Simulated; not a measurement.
Results of a calculation; reference values are marked as such.
Task: All-electron atom: Hs4+ in [Rn] 5f14 6d4. Code: a radial shooting solver on a logarithmic mesh with Libxc functionals. Model: non-relativistic Kohn-Sham, BLYP, spin-unpolarised, spherical densities, point nucleus; relativity is left out, which matters for an element this heavy. Some entries of the table are withheld. Estimate them.

orbital  occ.  eigenvalue (hartree)  <r^2> (bohr^2)
1s          2             -5152.311       0.0002612
2s          2             -924.5117        0.003963
2p          6             -899.3238        0.002897
3s          2                   (1)         0.02331
3p          6             -234.0987         0.02109
3d         10             -210.1997         0.01572
4s          2             -69.02776         0.09909
4p          6             -62.79281         0.09786
4d         10             -51.07588         0.09346
4f         14             -34.58754         0.08058
5s          2             -17.27119          0.3840
5p          6                   (2)          0.4066
5d         10              -9.77468          0.4660
6s          2              -3.82319           1.754
5f         14              -3.72694             (3)
6p          6              -2.98314           2.087
6d          4              -1.68535             (4)

Result: 
(1) 3s eigenvalue (hartree): -246.8762
(2) 5p eigenvalue (hartree): -14.60031
(3) 5f <r^2> (bohr^2): 0.6741
(4) 6d <r^2> (bohr^2): 3.375

Run time: the calculation behind this took 0.13 s of wall time on one thread (processor not recorded).
